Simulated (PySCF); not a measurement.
**Do core-level shifts follow atomic charges?**

Species: C₆H₁₂BNO.
Numbering: `[CH3:1][C:2]#[C:3][CH2:4][C@@H:5]([CH3:6])[O:7][BH:8][NH2:9]`

Binding energies: delta-SCF UKS SCAN, pcX-2 on the ionised atom, pcseg-1 elsewhere, spin-free X2C (PySCF 2.14.0). Charges: PBE0/pcSseg-1 ground-state density, for the ionised atom.

```csv
atom,environment,C 1s (eV),Mulliken (e),IAO (e),Hirshfeld (e),ESP (e)
C3,alkyne carbon,289.93,-0.046,-0.076,-0.062,-0.215
C2,alkyne carbon,289.96,-0.287,-0.062,-0.057,+0.059
C6,methyl carbon,290.56,-0.195,-0.415,-0.120,-0.683
C4,propargylic carbon,291.18,-0.152,-0.277,-0.061,-0.287
C1,propargylic carbon,291.51,-0.219,-0.425,-0.097,-0.449
C5,sp3 carbon bound to oxygen,292.05,-0.072,+0.116,+0.059,+0.645
```

Give the correlation coefficient and slope of binding energy on charge for each scheme.

Hirshfeld: r = 0.51, slope 7.1 eV per e; ESP: r = 0.37, slope 0.7 eV per e; Mulliken: r = 0.22, slope 2.1 eV per e; IAO: r = 0.03, slope 0.1 eV per e. Hirshfeld charges have the highest r, on only 6 points.

The point-charge model writes a binding energy as kq + V + constant, with V the potential of the other atoms' charges at the site. What does it give with the Hirshfeld charges?

V = Σ 14.40 eV Å × q/r over all other atoms: -0.31 eV at C3, -0.35 eV at C2, +1.68 eV at C6, +0.67 eV at C4, +1.48 eV at C1, -1.46 eV at C5. Fitting binding energy − V to q gives k = 24.7 eV per e and leaves an rms residual of 0.23 eV, against 0.68 eV for the fit on q alone. The model has no term for differences in relaxation between sites.

The structure is a single PBE0-D3(BJ)/def2-SVP conformer in the gas phase; no vibrational or solvent corrections.

Conformer computed: `[CH3:1][C:2]#[C:3][CH2:4][C@@H:5]([CH3:6])[O:7][BH:8][NH2:9]`: C3–C4–C5–C6 175°, C4–C5–O7–B8 100°, C5–O7–B8–N9 -7°, H–N9–B8–O7 -13°, H–N9–B8–O7 180°.

Cost: of two timed runs behind this (inputs of 21 atoms), the shorter needed 92 s of wall time and the longer 7.2 min, on one thread of Arm Neoverse N1. Of these: PBE0/pcSseg-1 NMR shielding, 92 s. The hosts were shared with other jobs, which can slow a run.
